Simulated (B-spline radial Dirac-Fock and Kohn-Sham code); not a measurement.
Form factor and incoherent scattering function of Pa²⁶⁺

System: protactinium as Pa²⁶⁺, configuration [Kr] 4d10 4f14 5s2 5p3.

These are calculated numbers from a radial atomic solver; the model is Dirac-Fock orbitals of the configuration average with a finite nucleus. f₀ is the Fourier transform of the spherical electron density, S the Waller-Hartree incoherent function, and s = sin θ/λ. The electron scattering factor follows from the Mott-Bethe formula f_e = 0.023934 Å⁻¹·(Z − f₀)/s².

```tsv
s (Å⁻¹)	f₀	S	f_e (Å)
0	65.000	0.000	–
0.05	64.862	0.121	250.236
0.1	64.451	0.477	63.543
0.15	63.777	1.052	28.959
0.2	62.855	1.819	16.840
0.25	61.708	2.744	11.217
0.3	60.360	3.792	8.148
0.35	58.840	4.930	6.283
0.4	57.178	6.124	5.059
0.45	55.404	7.348	4.207
0.5	53.549	8.582	3.585
0.6	49.706	11.023	2.745
0.7	45.847	13.375	2.206
0.8	42.117	15.614	1.828
0.9	38.613	17.735	1.548
1	35.388	19.738	1.331
1.1	32.459	21.629	1.158
1.2	29.827	23.414	1.017
1.4	25.395	26.707	0.801
1.6	21.946	29.697	0.646
1.8	19.319	32.459	0.530
2	17.345	35.041	0.441
2.5	14.198	40.721	0.294
3	12.095	45.118	0.210
3.5	10.221	48.352	0.158
4	8.546	50.791	0.123
5	6.214	54.327	0.081
6	5.059	56.792	0.057
```

f₀ starts at the number of electrons, 65, and has fallen to half at s ≈ 1.10 Å⁻¹. The sum of ⟨r²⟩ over the electrons is 7.514 bohr². For an ion f_e diverges as s goes to zero, because of the net charge.
